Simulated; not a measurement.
Calculated with an electronic-structure code (gas phase, PBE0-D4/def2-TZVP geometries, no zero-point term in ΔE). CCSD(T)/CBS adds triple-zeta CCSD(T) − MP2 to the extrapolated MP2 energy (def2 sets, frozen cores). DFT in def2-TZVPP. Elements past krypton have def2 core potentials. For Sn outer-core shells are correlated without core-valence functions, which leaves a few kJ/mol of doubt a bond. Each species was taken in one conformer, which may not be the lowest.

Consider the cleavage of the Si–Sn bond: `[BH2][SnH]([CH3])[SiH3]` + `NC(O)O` → `OC(O)N[SiH3]` + `[BH2][SnH2][CH3]`.

`[BH2][SnH]([CH3])[SiH3]`:

Z-matrix (Å, degrees):
```
Sn
C 1 2.152
Si 1 2.577 2 107.6
B 1 2.236 2 113.8 3 -118.9
H 1 1.716 2 108.2 3 115.3
H 2 1.090 1 110.0 3 -176.4
H 2 1.090 1 110.0 3 -56.4
H 2 1.090 1 109.8 3 63.7
H 3 1.489 1 110.2 2 -61.8
H 3 1.488 1 111.5 2 178.0
H 3 1.488 1 110.3 2 57.5
H 4 1.195 1 120.8 2 29.1
H 4 1.194 1 121.0 2 -154.3
```

`NC(O)O`:

Cartesian coordinates in Å:
```
N 0.042 -1.173 -0.003
C -0.010 0.242 -0.211
O 1.068 0.757 0.516
O -1.235 0.741 0.217
H 0.991 -1.512 -0.096
H -0.552 -1.653 -0.664
H 0.060 0.560 -1.263
H 1.037 1.714 0.432
H -1.402 0.324 1.072
```

`OC(O)N[SiH3]`:

Z-matrix (Å, degrees):
```
C
O 1 1.405
N 1 1.418 2 111.8
O 1 1.394 2 106.2 3 120.7
H 1 1.103 2 109.9 3 -119.9
H 2 0.962 1 107.4 3 53.2
Si 3 1.730 1 123.0 2 -152.3
H 3 1.012 1 110.7 2 60.2
H 4 0.963 1 107.6 2 41.4
H 7 1.489 3 115.5 1 -73.1
H 7 1.485 3 107.2 1 166.2
H 7 1.486 3 107.0 1 47.3
```

`[BH2][SnH2][CH3]`:

```xyz
10

B     0.570   -1.409    1.429
Sn    0.541    0.497    0.238
C    -0.958    0.540   -1.297
H    -0.236   -2.274    1.250
H     1.399   -1.583    2.271
H     2.072    0.766   -0.491
H     0.270    1.824    1.292
H    -0.784   -0.265   -2.011
H    -1.946    0.410   -0.855
H    -0.930    1.493   -1.826
```

CCSD(T)/CBS gives -0.7 kcal/mol.

**Question.** Another level gave -0.3 kcal/mol. Which?
A. PBE0-D4/def2-TZVPP
B. ωB97M-V/def2-TZVPP
C. HF/def2-TZVPP
D. r2SCAN-D4/def2-TZVPP

**Answer.** D. r2SCAN-D4 -0.3, ωB97M-V -2.3, PBE0-D4 1.2, HF/def2-TZVPP -5.6 kcal/mol.

Largest T1 diagnostic among the species: 0.013.

From PBE to PBE0 (25 % exact exchange), in def2-TZVPP and without D4, ΔE moves by −1.3 kcal/mol. In def2-TZVPP, CCSD(T) changes the Hartree–Fock value by +3.9 kcal/mol (the triples alone add +0.6 kcal/mol) and MP2 changes it by +3.8 kcal/mol.

CCSD(T)/CBS has its own doubt, a few kJ/mol and more with outer-core shells, so smaller differences from it don't rank the levels.

Wall-clock times of runs on species here (9 to 13 atoms): PBE0-D4/def2-TZVPP single point (4 runs), 2.2 to 3.4 s each on 2 to 4 threads; r2SCAN-D4/def2-TZVPP single point (4 runs), 3.9 to 6 s each on 2 to 4 threads; B97M-V/def2-TZVPP single point (2 runs), 7 to 13 s each on 2 threads; PBE0-D4/def2-TZVP relaxation (4 runs), 20 to 76 s each on 2 to 4 threads; PBE0-D4/def2-TZVP vibrational analysis (2 runs), 80 s to 2.4 min each on 2 threads; CCSD(T)/def2-TZVPP single point (4 runs), 67 s to 4.1 min each on 2 to 4 threads. They ran on various Arm Neoverse and Intel Xeon processors. The hosts were shared, and the program was a development build.
